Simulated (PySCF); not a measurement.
Compound: ScO (doublet state).
Cartesian coordinates in Å at the PBE0-D3(BJ)/def2-SVP level; atoms count from 1:
```xyz
2
ScO angstrom
O      0.843   -0.074    0.003
Sc    -0.794   -0.014   -0.025
```

The species is `[O][Sc]` [radical].

The calculation used UKS PBE0, IGLO-III on O, def2-TZVP with uncontracted s and p shells and three added tight s functions on Sc, non-relativistic, mean-field spin-orbit, GIAO (PySCF 2.14.0). Isolated species at its PBE0-D3(BJ)/def2-SVP geometry, gas phase.

Problem. Give the principal g shifts and their parts.

Solution. 
```tsv
Δg (ppm)	1	2	3
relativistic mass correction	-70	-70	-70
gauge correction	20	20	4
orbital Zeeman/spin–orbit	-194	-194	0
total	-244	-244	-66
```

So g = 2.00208, 2.00208, 2.00225 and g_iso = 2.00213; the tensor is axial. Axes: g3 lies along the molecular axis.

Problem. What effective moment and Curie constant follow for a powder?

Solution. With the mean of g² = 4.0085 and S(S+1) = 0.75: μ_eff = √(⟨g²⟩S(S+1)) = 1.734 μB and χT = 0.12505·⟨g²⟩·S(S+1) = 0.376 cm³ K/mol (cgs; spin-Hamiltonian part alone).

Problem. At 33.924 GHz, how far is the centre of the isotropic spectrum from where a free electron (g = 2.002319) resonates?

Solution. B = hν/(g μB) with μB/h = 13.99624 MHz/mT gives 1210.49 mT for the free electron and 1210.60 mT at g_iso, 0.11 mT higher.

Problem. In a frozen sample, at which fields do the three g values resonate at 9.5, 34, 94 and 263 GHz (hyperfine left aside), and which band first spreads them over more than twice a line width of 0.3 mT?

Solution. 
| band | GHz | B(g3) mT | B(g2) mT | B(g1) mT | spread mT |
| --- | --- | --- | --- | --- | --- |
| X | 9.5 | 338.99 | 339.02 | 339.02 | 0.03 |
| Q | 34.0 | 1213.24 | 1213.35 | 1213.35 | 0.11 |
| W | 94.0 | 3354.26 | 3354.56 | 3354.56 | 0.30 |
| J | 263.0 | 9384.80 | 9385.64 | 9385.64 | 0.83 |

The spread grows in proportion to the frequency. J band is the first where it exceeds 0.6 mT.

The largest Mulliken spin population is on Sc2 (+1.01).

The HOMO–LUMO gaps are 3.26 eV among the α and 5.92 eV among the β orbitals.

The SMILES draws the unpaired electron on O1; the largest computed Mulliken spin population is on Sc2 (1.01 against -0.01).

The PySCF run behind this (2 atoms in its input) took 22 s on one thread of AMD EPYC 9R45, with a peak memory of 0.52 GiB. The host was shared with other jobs, which can slow a run.
